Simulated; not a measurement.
Reactions of C2H3NSe, SMILES `C[Se]C#N`.

Computed with an electronic-structure code on PBE0-D4/def2-TZVP structures; ΔE is electronic, products minus reactants. CCSD(T)/CBS is the MP2 limit (def2-TZVPP, def2-QZVPP) plus CCSD(T) − MP2 in def2-TZVPP, frozen cores. This one scheme is used for every species. DFT in def2-TZVPP. B3LYP here is the variant with VWN-RPA as its local correlation; programs differ in this. def2 core potentials past Kr. For In, Se outer-core shells are correlated without core-valence functions, which leaves a few kJ/mol of doubt a bond. Scalar relativity is left out up to krypton. One conformer a species, not always the lowest.

```
                                          reaction  ωB97M-V (kcal/mol)  MP2/CBS(def2) (kcal/mol)  B3LYP-D4 (kcal/mol)  CCSD(T)/CBS(def2) (kcal/mol)
          `C[Se]C#N` + `C=N` → `C=NC#N` + `C[SeH]`                 4.4                       6.2                  2.6                           5.4
`C[Se]C#N` + `c1ccncc1` → `N#Cc1ccccn1` + `C[SeH]`                -2.9                      -2.8                 -3.2                          -2.6
            `C[Se]C#N` + CH₃OH → `C[Se]CO` + `C#N`                 0.0                      -0.1                  1.1                          -0.4
     `C[Se]C#N` + `[InH3]` → `C[Se][InH2]` + `C#N`               -32.3                     -36.4                -32.3                         -35.6
```

Largest T1 diagnostic: 0.016, for `C=NC#N`.

Wall times of runs on species here (3 to 12 atoms): PBE0-D4/def2-TZVPP single point (11 runs), 0.3 to 14 s each on 2 to 4 threads, plus one NVIDIA H100 GPU for one of the runs; PBE0-D4/def2-TZVP vibrational analysis (10 runs), 3.6 s to 7.5 min each on 2 to 4 threads, plus one NVIDIA H100 GPU for one of the runs. They ran on various AMD EPYC and Arm Neoverse processors (where recorded). Some hosts and some GPUs were shared with other jobs. The program was a development build.
